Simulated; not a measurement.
Input (CCSD(T)/6-31G):

Input:
```yaml
crystal:
  periodic: [false, false, false]
  atoms:
    - {symbol: C, position_ang: [-1.59398935, -0.83370354, -0.37739831]}
    - {symbol: C, position_ang: [-0.49357677, 0.03545247, 0.22280101]}
    - {symbol: C, position_ang: [-0.43300848, 1.41495467, -0.41984486]}
    - {symbol: C, position_ang: [0.92145471, -0.64229115, 0.12666913]}
    - {symbol: O, position_ang: [1.91351845, 0.05959811, 0.64735560]}
    - {symbol: H, position_ang: [-2.59056419, -0.38824469, -0.27109940]}
    - {symbol: H, position_ang: [-1.61277672, -1.81976512, 0.09913087]}
    - {symbol: H, position_ang: [-1.41502128, -0.99000838, -1.44735582]}
    - {symbol: H, position_ang: [-0.68524904, 0.16559733, 1.29663985]}
    - {symbol: H, position_ang: [-0.31333031, 1.32081206, -1.50685646]}
    - {symbol: H, position_ang: [0.45001133, 1.92484359, -0.02852270]}
    - {symbol: H, position_ang: [-1.33069180, 2.01690359, -0.23010263]}
    - {symbol: H, position_ang: [0.75946903, -1.67348806, 0.58478160]}
    - {symbol: H, position_ang: [1.02472484, -0.87990980, -0.98882185]}
basis:
  gaussian:
    orbitals: 6-31G
total_charge: -1
magnetization: {spin_polarized: false}
correlation: {method: ccsd_t, electrons: outside_noble_gas}
```

Output:

```
Functional definition: HF
integrals: 0.05 GiB planned
871 factors; integrals over basis functions are off by at most 1.8e-4 eV
0.32 GiB of device memory are held for the factors and their scratch space
mean field: 0.22 GiB planned
mean field evaluation 1: about -6293.8093 eV, gradient 3.5e1 eV
mean field evaluation 2: about -6293.8104 eV, gradient 3.5e1 eV
mean field evaluation 4: about -6296.9677 eV, gradient 3.8e0 eV
mean field evaluation 8: about -6297.0097 eV, gradient 1.5e-4 eV
mean field evaluation 16: about -6297.0057 eV, gradient 1.8e-1 eV
mean field -6297.00968525 eV, -231.4108376665 hartree, gradient 4.4e-6 eV, S^2 0.000000; 0 other end points of the search recorded, 0 dependent functions left out
5 core orbitals not correlated
reference -6297.00968525 eV, -231.4108376665 hartree; 16, 16 occupied and 42, 42 virtual orbitals, 871 factors
second order -13.57248696 eV of doubles, -0.00000000 eV of singles
coupled cluster: 0.46 GiB planned
cycle   1  -14.29330611 eV  change   -7.2e-1 eV  update   1.0e-1
cycle   2  -14.75192088 eV  change   -4.6e-1 eV  update   3.4e-2
cycle   3  -14.91717215 eV  change   -1.7e-1 eV  update   2.0e-2
cycle   4  -14.92416138 eV  change   -7.0e-3 eV  update   5.0e-3
cycle   5  -14.92308979 eV  change    1.1e-3 eV  update   2.6e-3
cycle   6  -14.92262634 eV  change    4.6e-4 eV  update   1.0e-3
cycle   7  -14.92212680 eV  change    5.0e-4 eV  update   4.4e-4
cycle   8  -14.92192993 eV  change    2.0e-4 eV  update   1.8e-4
cycle   9  -14.92195067 eV  change   -2.1e-5 eV  update   6.2e-5
cycle  10  -14.92197157 eV  change   -2.1e-5 eV  update   2.4e-5
perturbative correction -0.36613743 eV, -0.0134553023 hartree
Total energy: -6312.29779425 eV, -231.9726653095 hartree
```
